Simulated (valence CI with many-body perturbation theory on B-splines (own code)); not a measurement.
## E1 line list for Rg³⁰⁺

Calculated by relativistic CI+MBPT: three valence electrons over a frozen Dirac-Fock core [Xe] 4f14 5d10, a basis of 8 s, 8 p, 9 d, 9 f, 6 g, 3 h, 2 i functions for each j, with the one-electron correlation potential Σ1 (screened to all orders), the two-electron term Σ2, the three-electron term Σ3, Breit, model QED; selected single and double excitations, second order for the rest (own B-spline code, finite nucleus).

No measured spectrum was set against this ion. As an estimate, large intervals hold to a few tenths of a per cent, small ones and those within an open d or f shell to about a per cent. Core correlation moves these levels by up to 11000 cm⁻¹, and in measured spectra 5 to 20 % of such shifts remained as error; rates that hang on mixing are uncertain with them. The start configuration was taken from a lighter ion of the sequence.

Lines 101 to 150 of 186 in falling wavelength, among levels below 32.630 eV, chosen from the strongest by gf and those to the six lowest levels. Wavelengths and rates use the calculated energies. Electric multipoles are in the length gauge, E1 and E2 with the static RPA response of the core. Weak lines are less certain than strong ones. Lines between different terms over intervals too small for the method are left out, as are lines whose strength nearly cancels. Where a level lies close to another of its J and parity, the split of strength between their lines is uncertain. The highest levels of a list are the least certain.

Levels are named by their leading jj configuration (3d3/2^4 stands for four electrons in 3d with j = 3/2), which in mixed levels can hold well under half, so a name can repeat and another be missing. Letters in brackets count levels of one name in rising energy.

| λ vac (nm) | Upper | Lower | A (s⁻¹) | S (a.u.) |
| --- | --- | --- | --- | --- |
| 104.3 | (5f5/2 5f7/2 6s) J=5/2 [b] | (5f5/2^2 5f7/2) J=5/2 [b] | 5.61e+04 | 1.88e-04 |
| 104.3 | (5f5/2 5f7/2 6s) J=3/2 [a] | (5f5/2^2 5f7/2) J=5/2 [b] | 9.89e+04 | 2.21e-04 |
| 104.2 | (5f5/2 5f7/2 6s) J=9/2 [a] | (5f5/2^2 5f7/2) J=9/2 [a] | 6.11e+00 | 3.42e-08 |
| 103.9 | (5f5/2 5f7/2 6s) J=5/2 [a] | (5f5/2^2 5f7/2) J=7/2 [a] | 1.05e+05 | 3.47e-04 |
| 103.6 | (5f5/2^2 6s) J=5/2 | (5f5/2^3) J=3/2 | 2.11e+05 | 6.96e-04 |
| 102.8 | (5f7/2^2 6s) J=9/2 | (5f5/2 5f7/2^2) J=7/2 [a] | 4.35e+03 | 2.33e-05 |
| 102.4 | (5f5/2 5f7/2 6s) J=11/2 [b] | (5f5/2^2 5f7/2) J=11/2 [b] | 1.38e+05 | 8.81e-04 |
| 101.9 | (5f5/2 5f7/2 6s) J=5/2 [a] | (5f5/2^2 5f7/2) J=3/2 [a] | 1.82e+04 | 5.71e-05 |
| 101.5 | (5f5/2 5f7/2 6s) J=7/2 [a] | (5f5/2^2 5f7/2) J=9/2 [a] | 1.36e+04 | 5.60e-05 |
| 101.4 | (5f5/2 5f7/2 6s) J=5/2 [a] | (5f5/2^2 5f7/2) J=5/2 [a] | 1.53e+04 | 4.71e-05 |
| 101.1 | (5f5/2^2 6s) J=7/2 | (5f5/2^3) J=9/2 | 8.15e+03 | 3.33e-05 |
| 100.7 | (5f5/2 5f7/2 6s) J=13/2 | (5f5/2^2 5f7/2) J=15/2 | 1.20e+04 | 8.48e-05 |
| 100.1 | (5f7/2^2 6s) J=9/2 | (5f5/2 5f7/2^2) J=9/2 [a] | 5.69e+04 | 2.82e-04 |
| 99.78 | (5f5/2 5f7/2 6s) J=7/2 [b] | (5f5/2^2 5f7/2) J=7/2 [a] | 1.52e+04 | 5.95e-05 |
| 98.79 | (5f5/2 6s^2) J=5/2 [a] | (5f5/2^2 6s) J=3/2 | 1.43e+04 | 4.09e-05 |
| 98.61 | (5f7/2^2 6s) J=7/2 | (5f5/2^2 5f7/2) J=7/2 [c] | 4.01e+03 | 1.52e-05 |
| 97.46 | (5f5/2 5f7/2 6s) J=7/2 [b] | (5f5/2^2 5f7/2) J=5/2 [a] | 2.61e+04 | 9.54e-05 |
| 96.30 | (5f5/2 5f7/2^2) J=7/2 [c] | (5f5/2^2 6s) J=7/2 | 2.06e+04 | 7.25e-05 |
| 94.75 | (5f7/2^2 6s) J=11/2 | (5f5/2 5f7/2^2) J=11/2 [a] | 7.27e+04 | 3.66e-04 |
| 93.90 | (5f5/2 5f7/2 6s) J=9/2 [b] | (5f5/2^2 5f7/2) J=9/2 [a] | 4.45e+04 | 1.82e-04 |
| 93.37 | (5f5/2 5f7/2 6s) J=3/2 [b] | (5f5/2^2 5f7/2) J=3/2 [b] | 5.30e+04 | 8.52e-05 |
| 92.96 | (5f5/2 5f7/2 6s) J=3/2 [b] | (5f5/2^2 5f7/2) J=5/2 [b] | 9.53e+04 | 1.51e-04 |
| 92.83 | (5f5/2 5f7/2 6s) J=11/2 [a] | (5f5/2^2 5f7/2) J=11/2 [a] | 1.37e+04 | 6.51e-05 |
| 92.31 | (5f5/2^2 6s) J=9/2 | (5f5/2^3) J=9/2 | 3.23e+04 | 1.25e-04 |
| 90.42 | (5f5/2 5f7/2 6s) J=9/2 [a] | (5f5/2^2 5f7/2) J=11/2 [a] | 2.26e+04 | 8.26e-05 |
| 90.20 | (5f7/2^2 6s) J=7/2 | (5f5/2 5f7/2^2) J=9/2 [a] | 1.11e+05 | 3.22e-04 |
| 89.77 | (5f5/2 5f7/2 6s) J=7/2 [b] | (5f5/2^2 5f7/2) J=9/2 [a] | 1.05e+05 | 3.01e-04 |
| 88.75 | (5f7/2^2 6s) J=13/2 | (5f5/2 5f7/2^2) J=13/2 [a] | 3.90e+04 | 1.88e-04 |
| 88.64 | (5f5/2 5f7/2 6s) J=13/2 | (5f5/2^2 5f7/2) J=13/2 | 3.15e+04 | 1.51e-04 |
| 86.97 | (5f5/2 5f7/2 6s) J=5/2 [b] | (5f5/2^2 5f7/2) J=7/2 [a] | 5.55e+04 | 1.08e-04 |
| 85.83 | (5f5/2 5f7/2 6s) J=1/2 | (5f5/2^2 5f7/2) J=3/2 [b] | 4.42e+05 | 2.76e-04 |
| 85.68 | (5f5/2 5f7/2 6s) J=1/2 | (5f5/2^2 5f7/2) J=1/2 | 1.06e+05 | 6.58e-05 |
| 85.58 | (5f5/2 5f7/2 6s) J=5/2 [b] | (5f5/2^2 5f7/2) J=3/2 [a] | 2.01e+05 | 3.74e-04 |
| 85.42 | (5f5/2 6s^2) J=5/2 [b] | (5f5/2^2 6s) J=5/2 | 3.21e+04 | 5.92e-05 |
| 85.20 | (5f5/2 5f7/2 6s) J=5/2 [b] | (5f5/2^2 5f7/2) J=5/2 [a] | 6.09e+03 | 1.12e-05 |
| 85.20 | (5f5/2 5f7/2 6s) J=3/2 [a] | (5f5/2^2 5f7/2) J=5/2 [a] | 3.12e+03 | 3.81e-06 |
| 82.65 | (5f5/2 5f7/2 6s) J=11/2 [b] | (5f5/2^2 5f7/2) J=13/2 | 7.68e+04 | 2.57e-04 |
| 82.54 | (5f5/2 5f7/2 6s) J=9/2 [b] | (5f5/2^2 5f7/2) J=11/2 [a] | 1.41e+03 | 3.90e-06 |
| 80.77 | (5f7/2^2 6s) J=11/2 | (5f5/2 5f7/2^2) J=13/2 [a] | 1.36e+05 | 4.25e-04 |
| 80.58 | (5f5/2 6s^2) J=5/2 [b] | (5f5/2^2 6s) J=3/2 | 1.98e+04 | 3.07e-05 |
| 77.81 | (5f5/2 5f7/2 6s) J=7/2 [a] | (5f5/2^3) J=5/2 | 1.53e+00 | 2.84e-09 |
| 77.80 | (5f5/2 5f7/2 6s) J=3/2 [b] | (5f5/2^2 5f7/2) J=3/2 [a] | 4.02e+05 | 3.74e-04 |
| 77.79 | (5f7/2^2 6s) J=9/2 | (5f5/2^2 5f7/2) J=9/2 [b] | 1.14e+04 | 2.66e-05 |
| 77.49 | (5f5/2 5f7/2 6s) J=3/2 [b] | (5f5/2^2 5f7/2) J=5/2 [a] | 1.49e+04 | 1.37e-05 |
| 76.85 | (5f5/2 5f7/2 6s) J=11/2 [b] | (5f5/2^2 5f7/2) J=9/2 [a] | 6.14e+03 | 1.65e-05 |
| 73.36 | (5f7/2^2 6s) J=13/2 | (5f5/2^2 5f7/2) J=11/2 [b] | 8.35e+04 | 2.28e-04 |
| 73.33 | (5f5/2^2 6s) J=1/2 | (5f5/2^3) J=3/2 | 3.66e+04 | 1.42e-05 |
| 73.20 | (5f5/2 5f7/2 6s) J=13/2 | (5f5/2^2 5f7/2) J=11/2 [a] | 8.54e+03 | 2.31e-05 |
| 72.77 | (5f5/2 5f7/2 6s) J=5/2 [a] | (5f5/2^3) J=5/2 | 6.18e+03 | 7.05e-06 |
| 72.50 | (5f5/2 5f7/2 6s) J=1/2 | (5f5/2^2 5f7/2) J=3/2 [a] | 2.52e+05 | 9.47e-05 |

Timing: the run behind this took 2.8 min (wall time) on one thread of Arm Neoverse V1. The host was shared with other jobs.
